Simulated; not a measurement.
Species: [Re6Se8(H2O)6]2+, charge 2, multiplicity 1, gas phase. Level: PBE-D3(BJ)/def2-SVPD // PBE-D3(BJ)/def2-SVP. The multiplicity was assumed; other spin states weren't computed. def2 core potentials replace the inner electrons of Re. 1 Ha = 27.2114 eV.

```csv
state (all at the geometry of the parent),total energy (Ha)
"parent, N electrons",-20135.87099
N − 1 electrons,-20135.40206
N + 1 electrons,-20136.11947
```

The Kohn–Sham HOMO–LUMO gap of the parent is 2.54 eV, and the atom farthest from the centroid lies 4.6 Å from it.

Task: Work out the vertical ionisation energy, the vertical electron affinity and the fundamental gap. Read what the fundamental gap exceeds the Kohn–Sham gap by as a charging energy e²/C, and give C and the radius of a conducting sphere of that capacitance.

Result: IE = E(N − 1) − E(N) = 0.46893 Ha = 12.76 eV. EA = E(N) − E(N + 1) = 0.24848 Ha = 6.76 eV. Both are measured against an electron at rest far away. Fundamental gap IE − EA = 6.00 eV. Charging energy U = 6.00 − 2.54 = 3.46 eV. C = e²/U = 0.1602 aF·eV / 3.46 eV = 0.046 aF. A sphere has C = 4πε₀R, so R = 14.40 eV·Å / U = 4.2 Å, against 4.6 Å to the farthest nucleus. The reading is a model: it holds as far as a semilocal functional adds the electron as a classical charge, and a dielectric around the species lowers U.
